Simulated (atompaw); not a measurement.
# Varying the PAW (atompaw) potential for praseodymium (Pr)

Base potential:

- Element: Pr (Z = 59)
- Generator: atompaw 4.2.0.5
- Type: PAW
- Functional: LDA (PW92)
- Relativity: scalar-relativistic
- Frozen core: [Kr] 4d10
- Valence charge: 13
- Reference configuration: 4f2.5 5s2 5p6 5d0.5 6s2 6p0
- Partial waves: 5s (bound): rc 1.85 bohr; 6s (bound): rc 3.00 bohr; 5p (bound): rc 2.65 bohr; 6p (bound, empty): rc 2.60 bohr; 5d (bound): rc 3.00 bohr; 5d channel at 2.35 Ry: rc 3.00 bohr; 4f (bound): rc 1.55 bohr; 4f channel at 1.8 Ry: rc 1.55 bohr
- Local potential: ultrasoft scheme with l = 4 at 0.5 Ry, radius 2.10 bohr
- Core correction: smooth core density matched at 2.05 bohr
- Augmentation charge: besselshape compensation charge, radius 2.20 bohr; PAW radius 3.00 bohr; waves and projectors: custom polynom gramschmidtortho

Cutoffs, loose and tight: the cutoffs (Ry, on a coarse ladder) from which the occupation-weighted sum of valence levels, in a spherical-Bessel basis at the reference potential, stays within 10 and 1 mRy of its value at 400 Ry. They see the waves, projectors and local potential, not the compensation charge or the core. A dash means not determined.

| change | outcome | cutoff, loose | cutoff, tight | bound ghosts |
| --- | --- | --- | --- | --- |
| base | generated | 60 Ry | 90 Ry | none |
| all radii scaled by about 0.75 (s 1.38, p 2.00, d 2.26, f 1.16 bohr); local potential ultrasoft scheme with l = 4 at 0.5 Ry, radius 1.58 bohr; augmentation besselshape compensation charge, radius 1.66 bohr; PAW radius 2.26 bohr; waves and projectors: custom polynom gramschmidtortho; core correction smooth core density matched at 1.54 bohr | failed: atompaw: The overlap operator has at least one negative eigenvalue! | – | – | – |
| all radii scaled by about 0.81 (s 1.50, p 2.14, d 2.42, f 1.26 bohr); local potential ultrasoft scheme with l = 4 at 0.5 Ry, radius 1.70 bohr; augmentation besselshape compensation charge, radius 1.78 bohr; PAW radius 2.42 bohr; waves and projectors: custom polynom gramschmidtortho; core correction smooth core density matched at 1.66 bohr | failed: atompaw: The overlap operator has at least one negative eigenvalue! | – | – | – |
| all radii scaled by about 0.85 (s 1.58, p 2.26, d 2.56, f 1.32 bohr); local potential ultrasoft scheme with l = 4 at 0.5 Ry, radius 1.80 bohr; augmentation besselshape compensation charge, radius 1.88 bohr; PAW radius 2.56 bohr; waves and projectors: custom polynom gramschmidtortho; core correction smooth core density matched at 1.74 bohr | failed: atompaw: The overlap operator has at least one negative eigenvalue! | – | – | – |
| all radii scaled by about 0.91 (s 1.70, p 2.42, d 2.74, f 1.42 bohr); local potential ultrasoft scheme with l = 4 at 0.5 Ry, radius 1.92 bohr; augmentation besselshape compensation charge, radius 2.02 bohr; PAW radius 2.74 bohr; waves and projectors: custom polynom gramschmidtortho; core correction smooth core density matched at 1.88 bohr | generated | 80 Ry | 110 Ry | none |
| all radii scaled by about 1.04 (s 1.92, p 2.76, d 3.12, f 1.62 bohr); local potential ultrasoft scheme with l = 4 at 0.5 Ry, radius 2.18 bohr; augmentation besselshape compensation charge, radius 2.30 bohr; PAW radius 3.12 bohr; waves and projectors: custom polynom gramschmidtortho; core correction smooth core density matched at 2.14 bohr | generated | 50 Ry | 80 Ry | none |
| all radii scaled by about 1.09 (s 2.02, p 2.90, d 3.28, f 1.70 bohr); local potential ultrasoft scheme with l = 4 at 0.5 Ry, radius 2.30 bohr; augmentation besselshape compensation charge, radius 2.40 bohr; PAW radius 3.28 bohr; waves and projectors: custom polynom gramschmidtortho; core correction smooth core density matched at 2.24 bohr | generated | 45 Ry | 80 Ry | none |
| all radii scaled by about 1.18 (s 2.18, p 3.12, d 3.54, f 1.82 bohr); local potential ultrasoft scheme with l = 4 at 0.5 Ry, radius 2.48 bohr; augmentation besselshape compensation charge, radius 2.60 bohr; PAW radius 3.54 bohr; waves and projectors: custom polynom gramschmidtortho; core correction smooth core density matched at 2.42 bohr | generated | 35 Ry | 70 Ry | none |

**Question.** What comes out with this change to the base: all radii scaled by about 1.29 (s 2.38, p 3.42, d 3.86, f 2.00 bohr); local potential ultrasoft scheme with l = 4 at 0.5 Ry, radius 2.70 bohr; augmentation besselshape compensation charge, radius 2.84 bohr; PAW radius 3.86 bohr; waves and projectors: custom polynom gramschmidtortho; core correction smooth core density matched at 2.64 bohr?

**Answer.** outcome: generated; cutoff, loose: 30 Ry; cutoff, tight: 50 Ry; bound ghosts: none.

**Question.** What comes out with this change to the base: all radii scaled by about 1.24 (s 2.30, p 3.30, d 3.74, f 1.92 bohr); local potential ultrasoft scheme with l = 4 at 0.5 Ry, radius 2.62 bohr; augmentation besselshape compensation charge, radius 2.74 bohr; PAW radius 3.74 bohr; waves and projectors: custom polynom gramschmidtortho; core correction smooth core density matched at 2.56 bohr?

**Answer.** outcome: generated; cutoff, loose: 35 Ry; cutoff, tight: 55 Ry; bound ghosts: none.

Reading the sweep of the scale of all radii (base = 1) (base included, trends over the rows without a ghost): The loose cutoff falls from 80 Ry at 0.91 to 30 Ry at 1.29. A larger radius leaves more room for a smooth pseudo-wave, so fewer plane waves are needed; a smaller one forces it to follow the all-electron wave where it bends sharply. The generation fails at 0.75, 0.81, 0.85.

Timing: 10 timed runs behind this (3 unconverged or failed) lasted 18 to 19 s of wall time each (median 19 s), on one thread (processor not recorded).
